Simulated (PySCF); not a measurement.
PySCF job for B(F)2(OH)(NH3) (BF₂H₄NO), SMILES N.OB(F)F (of its parts, which are bonded in the computed structure), neutral, multiplicity 1, HF/pcSseg-1. Geometry: B3LYP-D3(BJ)/def2-SVP. Other conformers were not sampled.

```python
import numpy as np
from pyscf import gto, scf, dft
from pyscf.prop.nmr import rhf as nmr

mol = gto.M(
    atom='''
    B     0.02132492   -0.19480437   -0.00000000
    F     0.76240053   -0.43881777   -1.14505201
    F     0.76240054   -0.43881775    1.14505201
    O    -1.31125482   -0.65421216    0.00000001
    H    -1.34209211   -1.61748581    0.00000001
    N    -0.18497241    1.46888996   -0.00000001
    H    -0.71141656    1.74887410    0.83029467
    H     0.71993648    1.94394666   -0.00000002
    H    -0.71141656    1.74887409   -0.83029469
    ''',
    basis='pcSseg-1',
    charge=0,
    spin=0,
    max_memory=1600,
    verbose=3,
)
mf = scf.RHF(mol)
mf.conv_tol = 1e-10
mf.max_cycle = 100
mf.kernel()
n = nmr.NMR(mf)
n.verbose = 2
n.max_cycle_cphf = 60
sigma = n.kernel()
print('atom   isotropic/ppm   span/ppm')
for i, s in enumerate(sigma):
    w = np.linalg.eigvalsh((s + s.T) / 2)
    print(f'{mol.atom_symbol(i):2s}{i + 1:3d} {w.mean():14.3f} {w[2] - w[0]:11.3f}')
```

Log of the run:

```
converged SCF energy = -355.363205858308
atom   isotropic/ppm   span/ppm
B   1        114.576      24.318
F   2        361.977      71.289
F   3        361.977      71.289
O   4        293.039      60.106
H   5         30.242      21.957
N   6        217.121      17.706
H   7         28.754      15.036
H   8         28.930      15.284
H   9         28.754      15.036
```

The run converged.
